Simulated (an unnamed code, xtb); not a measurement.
**Relative energy of two isomers of C6H8FP**

Structure X is `C=CC1=C(F)CPC1`, a singlet and structure Y is `CC1=CC(C)=C(F)P1`, a singlet. Both are isolated molecules in the gas phase, relaxed with r2SCAN-D4/def2-SVP; the shapes shown needn't be the lowest conformers.

X (Å):

```xyz
16

C    -3.0725    1.8142    0.2542
C    -2.0383    0.9514    0.2407
C    -0.9164    1.0115   -0.6766
C     0.1354    0.1604   -0.6223
C     1.2902    0.3324   -1.5465
C    -0.7692    2.0741   -1.7340
F     0.2230   -0.8196    0.2884
P     0.6976    1.5870   -2.8198
H    -3.1373    2.6486   -0.4513
H    -3.8844    1.7104    0.9784
H    -2.0105    0.1313    0.9678
H     2.1778    0.7100   -1.0041
H     1.5928   -0.6158   -2.0220
H    -0.0380    0.6233   -3.5812
H    -0.5866    3.0649   -1.2780
H    -1.6715    2.1799   -2.3597
```

Y (Å):

```tsv
atom	x (Å)	y (Å)	z (Å)
C	-3.3071	1.4223	-0.2076
C	-1.9062	1.4797	-0.7233
C	-0.9132	0.5747	-0.4917
C	0.3781	0.8409	-1.1192
C	1.5810	-0.0324	-0.9605
C	0.3343	1.9814	-1.8592
F	1.3754	2.4774	-2.5390
P	-1.2237	2.9037	-1.6456
H	-3.5331	2.2669	0.4655
H	-4.0487	1.4620	-1.0245
H	-3.4744	0.4885	0.3513
H	-1.0627	-0.3147	0.1331
H	1.8895	-0.0963	0.0967
H	2.4274	0.3569	-1.5431
H	1.3719	-1.0613	-1.2988
H	-1.8176	2.6718	-2.9255
```

Runs give these differences E(Y) − E(X): GFN2-xTB −27.95 kJ/mol; HF/STO-3G −29.38 kJ/mol (at GFN2-xTB geometries); r2SCAN-D4/def2-SVP//GFN2-xTB −7.18 kJ/mol.

Task: Estimate E(Y) − E(X) at the level CCSD(T)/def2-SVP + ΔMP2/def2-TZVPP.

Result: Too close to call at this level: CCSD(T)/def2-SVP + ΔMP2/def2-TZVPP gives E(Y) − E(X) = −1.40 kJ/mol.

The same difference at several levels:

| level | geometry | E(Y) − E(X) (kJ/mol) | departure from the last row (kJ/mol) | job, with rough time for the two |
| --- | --- | --- | --- | --- |
| GFN2-xTB | GFN2-xTB | −27.95 | −26.54 | optimisation |
| HF/STO-3G | GFN2-xTB | −29.38 | −27.98 | single point, 0.5 s |
| r2SCAN-D4/def2-SVP//GFN2-xTB | GFN2-xTB | −7.18 | −5.78 | single point, 4.7 s |
| r2SCAN-D4/def2-SVP | r2SCAN-D4/def2-SVP | −8.57 | −7.17 | optimisation, 50 s |
| HF/def2-SVP | r2SCAN-D4/def2-SVP | +3.07 | +4.47 | part of the CCSD(T) run |
| MP2/def2-SVP | r2SCAN-D4/def2-SVP | −11.61 | −10.21 | part of the CCSD(T) run |
| CCSD(T)/def2-SVP | r2SCAN-D4/def2-SVP | −3.71 | −2.30 | single point |
| CCSD(T)/def2-SVP + ΔMP2/def2-TZVPP | r2SCAN-D4/def2-SVP | −1.40 |  | single point, 2.2 min |

As drawn, both hold the same kinds of bond in the same numbers. Structure X has 0 methyl groups, Y 2.

The largest departure from CCSD(T)/def2-SVP + ΔMP2/def2-TZVPP is that of HF/STO-3G, 27.98 kJ/mol. The last row adds to CCSD(T) the change of the MP2 difference between the two basis sets, here +2.30 kJ/mol.

With thermal terms from frequencies at re-optimised GFN2-xTB minima (ideal gas, soft modes damped towards free rotors, one conformer each, 298.15 K, 1 atm): on the last row, ΔE + ΔZPE = −1.89, ΔH = +0.43, ΔG = −4.49 kJ/mol.

The correlated steps freeze 12 core orbitals. Run with the unnamed code, xtb 6.7.1; the last row on 4 threads of Arm Neoverse V1 on a shared host.
